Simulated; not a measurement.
Reactions of FH4N2NbO, SMILES `[NH]=[Nb]([NH2])([OH])[F]`.

Gas-phase electronic energies from the program, PBE0-D4/def2-TZVP geometries. CCSD(T)/CBS adds triple-zeta CCSD(T) − MP2 to the extrapolated MP2 energy (def2 sets, frozen cores). This one scheme is used for every species. def2 core potentials past Kr. For Br, Ge, Nb, Ta outer-core shells are correlated without core-valence functions, which leaves a few kJ/mol of doubt a bond. Scalar relativity is left out up to krypton. One conformer a species, not always the lowest.

Question: Order these by ΔE at CCSD(T)/CBS, lowest first. (An estimate is asked.)
A. `[NH]=[Nb]([NH2])([OH])[F]` + dimethylamine → `C[N](C)[Nb](=[NH])([OH])[F]` + NH₃
B. `[NH]=[Nb]([NH2])([OH])[F]` + `[NH]=[Ta]([NH2])([OH])[OH]` → `[NH]=[Nb]([OH])([OH])[F]` + `[NH]=[Ta]([NH2])([NH2])[OH]`
C. `[NH]=[Nb]([NH2])([OH])[F]` + `O[SiH](O)[NH][GeH3]` → `[NH]=[Nb]([NH2])([OH])[OH]` + `O[SiH](F)[NH][GeH3]`
D. `[NH]=[Nb]([NH2])([OH])[F]` + NH₃ → `[NH]=[Nb]([NH2])([NH2])[OH]` + H–F
E. `[NH]=[Nb]([NH2])([OH])[F]` + NH₃ → `[NH]=[Nb]([NH2])([NH2])[F]` + H₂O
F. `[NH]=[Nb]([NH2])([OH])[F]` + `COB(Br)OC` → `C[O][Nb](=[NH])([OH])[F]` + `COB(N)Br`
G. `[NH]=[Nb]([NH2])([OH])[F]` + CH₃OH → `C[O][Nb](=[NH])([OH])[F]` + NH₃

Answer: G (-58.9 kJ/mol), F (-35.4 kJ/mol), A (-21.6 kJ/mol), C (-6.1 kJ/mol), B (+7.7 kJ/mol), E (+48.2 kJ/mol), D (+89.9 kJ/mol).

Largest T1 diagnostic: 0.021, for `[NH]=[Nb]([OH])([OH])[F]`.

Wall-clock times of runs on species here: PBE0-D4/def2-TZVP vibrational analysis (14 runs), 0.8 s to 4.7 min each. They ran on 2 to 4 threads of various AMD EPYC, Arm Neoverse and Intel Xeon processors (where recorded), plus one NVIDIA H100 GPU for 2 of the runs. Some shared hosts and GPUs; development build.
